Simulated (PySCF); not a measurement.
Species: (H2Al-mu-NHMe)2, C2H12Al2N2.
Structure used (PBE0-D3(BJ)/def2-SVP), in Å, numbered top down from 1:
```xyz
18
C2H12Al2N2 angstrom
Al     0.2989    1.1513   -0.7473
H      1.7809    1.7431   -0.6692
H     -0.8592    1.7992   -1.6361
N     -0.3929    0.7887    1.0620
C     -1.6793    1.3841    1.4469
Al    -0.3217   -1.1561    0.7447
H      0.8254   -1.8171    1.6382
H     -1.8097   -1.7294    0.6534
N      0.3877   -0.7926   -1.0582
C      1.6843   -1.3767   -1.4264
H      0.3126    1.0459    1.7557
H     -1.6242    2.4833    1.4987
H     -2.0306    1.0094    2.4218
H     -2.4424    1.1265    0.6985
H     -0.3062   -1.0561   -1.7606
H      2.0370   -1.0102   -2.4038
H      1.6435   -2.4773   -1.4636
H      2.4395   -1.0991   -0.6770
```

Computed, not measured: PySCF 2.14.0, PBE0-D3(BJ)/def2-SVP geometry optimisation, gas phase.

Masses are those of the commonest isotopes; rigid-rotor values at the optimised geometry. The values belong to one conformer.

Q: Give the principal moments of inertia and the rotational constants in GHz.

A: Ia = 151.22, Ib = 289.61, Ic = 396.74 u·Å²; 505379 MHz·u·Å²/I gives 3342, 1745 and 1274 MHz, that is A = 3.3421, B = 1.7451, C = 1.2738 GHz.

Q: What kind of rotor is it?

A: An asymmetric top: κ = (2 × 1745 − 3342 − 1274)/(3342 − 1274) = -0.54.

Q: Is it planar, by Δ = Ic − Ia − Ib?

A: Not planar: Δ = Ic − Ia − Ib = -44.08 u·Å². For a rigid frame Δ = −2 Σ m c², so Σ m c² = 22.04 u·Å² lies off the ab plane: 14.80 from hydrogen and 7.24 from heavier atoms. The atom farthest from that plane is 1.48 Å away.

Q: Give the other two planar moments, Paa and Pbb, and the rms extents of the mass along the axes.

A: Paa = Σ m a² = (Ib + Ic − Ia)/2 = 267.56 and Pbb = Σ m b² = (Ia + Ic − Ib)/2 = 129.17 u·Å². With the mass M = 118.06 u, the rms extents √(P/M) along a, b and c are 1.51, 1.05, 0.43 Å.

The point group C2h allows no dipole (computed: 0.04 D), so a rigid rotor has no electric-dipole lines.

No frequency check. No vibrational averaging or centrifugal distortion is included, and the geometry carries the error of its method. A rigid rotor knows nothing of internal rotation, which can split or shift real lines. Quadrupole hyperfine structure (14N, 27Al) is left out.

The PBE0-D3(BJ)/def2-SVP geometry optimisation behind this (18 atoms in its input) needed 1.7 min of wall time on one thread of Arm Neoverse V1, with a peak memory of 0.6 GiB. The host was shared with other jobs, which can slow a run.
